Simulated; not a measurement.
All-electron atom: neutral roentgenium in [Rn] 5f14 6d10 7s1 (a chosen configuration; the ground configuration is not known).

Calculated with a radial shooting solver on a logarithmic mesh with Libxc functionals: Dirac Kohn-Sham, exchange-only LDA, spin-unpolarised, spherical densities, finite nucleus; Fermi nuclear charge, rms radius 6.05 fm.

Energy parts (Ry):
part                    energy
total              -92325.8757
kinetic            130376.5993
electron-nucleus  -254473.2967
Hartree             33082.0335
exchange            -1311.2118

Orbitals (lengths in bohr, moments of r in powers of bohr):
orbital  occ.  eigenvalue (Ry)      <r^2>
1s1/2       2        -13713.14  0.0001458
2s1/2       2        -2772.895   0.002073
2p1/2       2        -2703.062   0.001337
2p3/2       4        -1946.955   0.002485
3s1/2       2        -740.1810    0.01368
3p1/2       2        -705.4597    0.01194
3p3/2       4        -523.1322    0.01791
3d3/2       4        -467.8567    0.01311
3d5/2       6        -436.3005    0.01463
4s1/2       2        -209.5386    0.06162
4p1/2       2        -192.4974    0.05973
4p3/2       4        -140.7640    0.08396
4d3/2       4        -113.9953    0.07979
4d5/2       6        -105.5526    0.08671
4f5/2       6        -70.36808    0.07451
4f7/2       8        -67.89413    0.07755
5s1/2       2        -53.32588     0.2390
5p1/2       2        -45.72441     0.2481
5p3/2       4        -30.97365     0.3463
5d3/2       4        -19.84975     0.3932
5d5/2       6        -17.75173     0.4286
5f5/2       6         -4.71957     0.6113
5f7/2       8         -4.29100     0.6425
6s1/2       2         -9.10127      1.015
6p1/2       2         -6.41296      1.170
6p3/2       4         -3.46343      1.802
6d3/2       4         -0.52846      3.699
6d5/2       6         -0.32863      4.634
7s1/2       1         -0.55514      7.731
7p1/2       0         -0.12328      16.22
7p3/2       0         -0.00818      70.84

The highest occupied level is 6d5/2 at -4.471 eV. The density falls to 0.001 e/bohr^3 at r = 4.42 bohr. The electron density at the nucleus is 3.183e+07 e/bohr^3.

Cost: the calculation behind this took 0.29 s on one thread (processor not recorded).
